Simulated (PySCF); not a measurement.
PySCF was given this input:
```python
from pyscf import gto, scf, dft

mol = gto.Mole()
mol.atom = '''
    B     0.000000    0.000000    0.000000
'''
mol.basis = 'def2-svp'
mol.charge = 0
mol.spin = 1
mol.verbose = 5
mol.build()

mf = dft.UKS(mol)
mf.xc = 'tpss'
mf.kernel()
```

Question: What does this run give for the <S^2>, HOMO energy, dipole moment, number of basis functions, total energy?

Answer: 
* **<S^2>**: 0.753
* **HOMO energy**: -4.45 eV
* **dipole moment**: 0.00 D
* **number of basis functions**: 14
* **total energy**: -24.6398 Eh

These values belong to the state on which the SCF converged, which isn't shown to be the lowest.
